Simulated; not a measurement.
The numbers below are computed, except where a source is named.
Ionisation ladder of strontium, from Sr I to Sr XXII. Each ion is in the ground configuration listed by NIST, and IE = E(next ion) - E(this ion). Level of theory: non-relativistic Kohn-Sham, LDA (Slater exchange, Perdew-Wang correlation), spin-unpolarised, spherical densities, point nucleus; relativity is left out, which matters for an element this heavy (a radial shooting solver on a logarithmic mesh with Libxc functionals).

species       configuration  E (hartree)  IE, Delta-SCF (eV)  <r> HOMO (bohr)  IE, NIST (eV)       kind  error (eV)
Sr I               [Kr] 5s2  -3129.43802               5.968             4.34          5.695       exp.      +0.273
Sr II              [Kr] 5s1  -3129.21869              10.999             3.91         11.030       exp.      -0.031
Sr III                 [Kr]  -3128.81449              43.319             1.55         42.884       exp.      +0.436
Sr IV     [Ar] 3d10 4s2 4p5  -3127.22254              57.337             1.50         56.280  semi-emp.      +1.057
Sr V      [Ar] 3d10 4s2 4p4  -3125.11545              72.115             1.45             71  semi-emp.      +1.415
Sr VI     [Ar] 3d10 4s2 4p3  -3122.46528              87.567             1.40             88     theory      -0.433
Sr VII    [Ar] 3d10 4s2 4p2  -3119.24725              103.61             1.36            104     theory        -0.4
Sr VIII   [Ar] 3d10 4s2 4p1  -3115.43958              120.15             1.33          121.2  semi-emp.        -1.1
Sr IX         [Ar] 3d10 4s2  -3111.02415              157.70             1.22          158.3  semi-emp.        -0.6
Sr X          [Ar] 3d10 4s1  -3105.22872              175.61             1.19          177.3       exp.        -1.7
Sr XI             [Ar] 3d10  -3098.77519              326.29            0.484          324.1       exp.        +2.2
Sr XII             [Ar] 3d9  -3086.78430              369.57            0.472            362     theory        +7.6
Sr XIII            [Ar] 3d8  -3073.20285              414.61            0.461            408     theory        +6.6
Sr XIV             [Ar] 3d7  -3057.96634              461.35            0.450            454     theory        +7.4
Sr XV              [Ar] 3d6  -3041.01189              509.77            0.440            499     theory       +10.8
Sr XVI             [Ar] 3d5  -3022.27806              559.83            0.431            562     theory        -2.2
Sr XVII            [Ar] 3d4  -3001.70473              611.49            0.422            612     theory        -0.5
Sr XVIII           [Ar] 3d3  -2979.23306              664.71            0.414            665     theory        -0.3
Sr XIX             [Ar] 3d2  -2954.80549              719.46            0.406            722     theory        -2.5
Sr XX              [Ar] 3d1  -2928.36573              775.71            0.398            774     theory        +1.7
Sr XXI                 [Ar]  -2899.85887              932.38            0.435            932  semi-emp.        +0.4
Sr XXII        [Ne] 3s2 3p5  -2865.59472              984.95            0.430            982  semi-emp.        +2.9

Reference values: NIST Atomic Spectra Database (exp. = measured, semi-emp. = semi-empirical, theory = theoretical value adopted there). Errors are taken from the NIST values before rounding. The ionisation energy per charge of the ion left behind rises most, in proportion, at Sr III ([Kr]), from 5.499 to 14.440 eV. Against the entries that are not theoretical the mean signed error is +0.7 % and the largest +4.8 %. Relativity is left out here, which matters for elements this heavy. Spin polarisation and multiplet splitting are left out, so open shells lie too high by an amount that depends on their filling.

Beside tabulated values, note that spin-unpolarised runs miss the spin-polarisation part of the exchange energy of open shells.

Cost: 23 timed runs behind this took 0.06 to 0.1 s of wall time each (median 0.08 s), on one thread (processor not recorded).
